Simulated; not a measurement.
## What each rung costs, and what it gives

The pair of Ag⁺ (SMILES [Ag+], atom 1) and CH3NO (SMILES NC=O, atoms 2–7), both closed shells, in one local arrangement (a lower one may exist), relaxed at PBE0-D4/def2-TZVP:

Ag1  (-0.353, -1.387, -2.578)
N2  (-0.443, 0.672, 0.584)
C3  (0.520, -0.176, 0.283)
O4  (0.594, -0.871, -0.736)
H5  (-1.230, 0.823, -0.028)
H6  (-0.409, 1.193, 1.446)
H7  (1.320, -0.253, 1.029)
(Å)

Interaction energies are counterpoise-corrected; the time is that of the whole pair.

Computed with an electronic-structure code (basis: as named in each row); correlated methods freeze the cores. Filled d shells of the heavier atoms are correlated. Core potentials replace the inner electrons of the atoms past krypton. B3LYP uses VWN-RPA correlation. Extrapolation: Hartree–Fock as exp(−7.88 √X), correlation as X^−2.97.

Times are rough, for one single point on 4 threads of a shared host (Arm Neoverse V1).

The estimate by CCSD(T) at an estimated basis limit (MP2 extrapolated from triple and quadruple zeta, plus CCSD(T) − MP2 in triple zeta) is -44.04 kcal/mol.

```json
{"method": "SPW92", "basis": "def2-SVP", "time (s)": "under 1", "interaction energy (kcal/mol)": "-59.77", "method less estimate": "-15.73"}
{"method": "PBE-D4", "basis": "def2-SVP", "time (s)": "under 1", "interaction energy (kcal/mol)": "-49.75", "method less estimate": "-5.72"}
{"method": "PBE0-D4", "basis": "def2-SVP", "time (s)": "under 1", "interaction energy (kcal/mol)": "-46.62", "method less estimate": "-2.58"}
{"method": "PBE-D4", "basis": "def2-TZVPPD", "time (s)": "2", "interaction energy (kcal/mol)": "-48.02", "method less estimate": "-3.98"}
{"method": "revPBE-D4", "basis": "def2-TZVPPD", "time (s)": "2", "interaction energy (kcal/mol)": "-44.70", "method less estimate": "-0.67"}
{"method": "BLYP-D4", "basis": "def2-TZVPPD", "time (s)": "2", "interaction energy (kcal/mol)": "-48.08", "method less estimate": "-4.05"}
{"method": "PBE0-D4", "basis": "def2-TZVPPD", "time (s)": "2", "interaction energy (kcal/mol)": "-45.09", "method less estimate": "-1.05"}
{"method": "B3LYP-D4", "basis": "def2-TZVPPD", "time (s)": "2", "interaction energy (kcal/mol)": "-46.18", "method less estimate": "-2.14"}
{"method": "HSE06-D4", "basis": "def2-TZVPPD", "time (s)": "2", "interaction energy (kcal/mol)": "-45.00", "method less estimate": "-0.97"}
{"method": "wB97M-V", "basis": "def2-SVP", "time (s)": "3", "interaction energy (kcal/mol)": "-45.17", "method less estimate": "-1.13"}
{"method": "r2SCAN-D4", "basis": "def2-TZVPPD", "time (s)": "4", "interaction energy (kcal/mol)": "-48.54", "method less estimate": "-4.50"}
{"method": "CCSD(T)", "basis": "def2-SVP", "time (s)": "6", "interaction energy (kcal/mol)": "-39.92", "method less estimate": "4.12"}
{"method": "B2PLYP", "basis": "def2-TZVPPD", "time (s)": "6", "interaction energy (kcal/mol)": "-43.18", "method less estimate": "0.86"}
{"method": "wB97X-V", "basis": "def2-TZVPPD", "time (s)": "6", "interaction energy (kcal/mol)": "-43.84", "method less estimate": "0.20"}
{"method": "B97M-V", "basis": "def2-TZVPPD", "time (s)": "8", "interaction energy (kcal/mol)": "-46.44", "method less estimate": "-2.40"}
{"method": "wB97M-V", "basis": "def2-TZVPPD", "time (s)": "9", "interaction energy (kcal/mol)": "-43.51", "method less estimate": "0.53"}
{"method": "MP2", "basis": "def2-QZVPPD", "time (s)": "13", "interaction energy (kcal/mol)": "-43.48", "method less estimate": "0.56"}
{"method": "CCSD(T)", "basis": "def2-TZVPPD", "time (s)": "190", "interaction energy (kcal/mol)": "-40.73", "method less estimate": "3.30"}
```

No T1 diagnostic of these runs exceeds 0.018.
